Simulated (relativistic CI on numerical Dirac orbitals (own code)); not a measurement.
# Inner-shell lines of Nb²⁶⁺

These numbers are calculated, not measured: Dirac-Coulomb-Breit CI, separate exchange-only KLI orbitals for each configuration, QED by a radiative potential, unscaled Slater integrals (own radial code, finite nucleus).

Configuration list (outside the closed core 1s2 2s2): 2p6 3s2 3p3, 2p5 3s2 3p3 3d, 2p5 3s2 3p3 4s, 2p5 3s2 3p3 4d, 2p6 3s 3p4, 2p5 3s 3p4 4s. Levels of other configurations are missing.

The table holds the strongest lines. The upper levels have an inner-shell vacancy. Auger decay, open to those above the ionisation limit, is not computed, and radiative decays to configurations outside the model are missing too. Absolute energies can be off by a few tenths of a per cent, so close lines can change order. LS names give the leading component, which can be well under half, for lower levels too. Brackets number the levels in order of energy.

```tsv
E (eV)	Upper	Lower	A (s⁻¹)	gA (s⁻¹)
2345.9	2p5 3s2 3p3 3d 4D_3/2 [49]	2p6 3s2 3p3 4S°_3/2 [1]	4.69e+13	1.88e+14
2348.4	2p5 3s2 3p3 3d 2D_5/2 [54]	2p6 3s2 3p3 4S°_3/2 [1]	3.99e+13	2.39e+14
2352.2	2p5 3s2 3p3 3d 2D_5/2 [134]	2p6 3s2 3p3 2P°_3/2 [5]	3.47e+13	2.08e+14
2356.4	2p5 3s2 3p3 3d 2D_3/2 [137]	2p6 3s2 3p3 2P°_3/2 [5]	6.97e+13	2.79e+14
2357.0	2p5 3s2 3p3 3d 2D_5/2 [139]	2p6 3s2 3p3 2P°_3/2 [5]	6.87e+13	4.12e+14
2358.6	2p5 3s2 3p3 3d 2D_5/2 [111]	2p6 3s2 3p3 2D°_5/2 [3]	3.69e+13	2.21e+14
2360.0	2p5 3s2 3p3 3d 2F_7/2 [113]	2p6 3s2 3p3 2D°_5/2 [3]	5.08e+13	4.07e+14
2366.0	2p5 3s2 3p3 3d 2D_3/2 [141]	2p6 3s2 3p3 2P°_3/2 [5]	4.55e+13	1.82e+14
2433.9	2p5 3s2 3p3 3d 2D_5/2 [175]	2p6 3s2 3p3 2D°_5/2 [3]	4.20e+13	2.52e+14
2435.3	2p5 3s2 3p3 3d 4P_5/2 [153]	2p6 3s2 3p3 4S°_3/2 [1]	3.28e+13	1.97e+14
2438.9	2p5 3s2 3p3 3d 2D_5/2 [208]	2p6 3s2 3p3 2P°_3/2 [5]	3.02e+13	1.81e+14
2439.5	2p5 3s2 3p3 3d 4P_3/2 [159]	2p6 3s2 3p3 4S°_3/2 [1]	7.88e+13	3.15e+14
2440.2	2p5 3s2 3p3 3d 4P_1/2 [160]	2p6 3s2 3p3 4S°_3/2 [1]	9.70e+13	1.94e+14
2441.3	2p5 3s2 3p3 3d 2D_3/2 [192]	2p6 3s2 3p3 2P°_1/2 [4]	6.89e+13	2.75e+14
2444.4	2p5 3s2 3p3 3d 2G_7/2 [188]	2p6 3s2 3p3 2D°_5/2 [3]	6.31e+13	5.05e+14
2450.4	2p5 3s2 3p3 3d 2F_5/2 [171]	2p6 3s2 3p3 4S°_3/2 [1]	3.68e+13	2.21e+14
2456.6	2p5 3s2 3p3 3d 2D_5/2 [214]	2p6 3s2 3p3 2P°_3/2 [5]	4.47e+13	2.68e+14
2930.0	2p5 3s2 3p3 4d 2F_7/2 [339]	2p6 3s2 3p3 2D°_5/2 [3]	2.86e+13	2.29e+14
2931.0	2p5 3s2 3p3 4d 2D_5/2 [341]	2p6 3s2 3p3 2D°_5/2 [3]	3.68e+13	2.21e+14
2932.5	2p5 3s2 3p3 4d 2D_5/2 [278]	2p6 3s2 3p3 4S°_3/2 [1]	3.76e+13	2.26e+14
```

Cost: the calculation behind this needed 0.92 s of wall time on one thread (processor not recorded).
